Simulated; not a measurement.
PBE against PBE0 for H8OSi3 (SMILES O[SiH2][SiH2][SiH3]), multiplicity 1. Each level is taken at its own relaxed geometries (where no basis is named, def2-TZVP; DFT functionals carry a dispersion term only where D3 is named).

The structure compared is the lowest at PBE0 among those that both levels reach and that pass the checks made (modes over 15 cm⁻¹, clear bonding, no singlet with degenerate open orbitals and, where defined, T1 under 0.022 for singlets or 0.03 for open shells and <S²> within 0.1 of the pure value). Its geometry at PBE0:

```xyz
12

O      3.0113     0.3650     0.4591
Si     1.4027     0.6118     0.7519
Si    -0.0005    -0.6578    -0.6395
Si    -2.2585    -0.2480    -0.1700
H      3.3299     0.5240    -0.4301
H      1.0376     2.0498     0.5881
H      1.1978     0.2319     2.1717
H      0.2646    -0.3024    -2.0654
H      0.2827    -2.1125    -0.4778
H     -2.5603    -0.6047     1.2425
H     -3.1386    -1.0507    -1.0610
H     -2.5684     1.1934    -0.3694
```
Charge 0, spin multiplicity 1.

```
quantity                                                                                                                              PBE   PBE0  PBE − PBE0
----------------------------------------------------------------------------------------------------------------------------------  -----  -----  ----------
lost O–H, Si–H, Si–H; formed O–H, O–H, Si–H (bonds: 2 H–O, 6 H–Si, 1 O–Si, 2 Si–Si) (C1) above O[SiH2][SiH2][SiH3] (C1) (kcal/mol)   48.6   52.0        -3.4
mean O–H bond (Å)                                                                                                                   0.969  0.958      +0.011
mean O–Si bond (Å)                                                                                                                  1.673  1.654      +0.019
mean Si–H bond (Å)                                                                                                                  1.498  1.489      +0.009
mean Si–Si bond (Å)                                                                                                                 2.355  2.346      +0.009
highest mode (cm⁻¹)                                                                                                                  3763   3925        -162
harmonic zero-point energy (kcal/mol)                                                                                               44.22  45.69       -1.47
```

Energy differences are electronic, without zero-point terms. The ab initio and DFT runs are restricted. Only some starts were tried; other isomers or loose complexes may lie lower. Modes are matched by rank, not by symmetry. 

PBE0 is itself an approximate functional, so these are differences between two approximations. Differences are taken before rounding.
Bonds are judged by distance (1.2 times the sum of covalent radii, 1.32 for bridging hydrogen, 1.5 where pieces are held stiffly; atoms across a flat four-ring of two O, N, S or halogen bridges, and doubly bridged s-block atoms, are not joined).
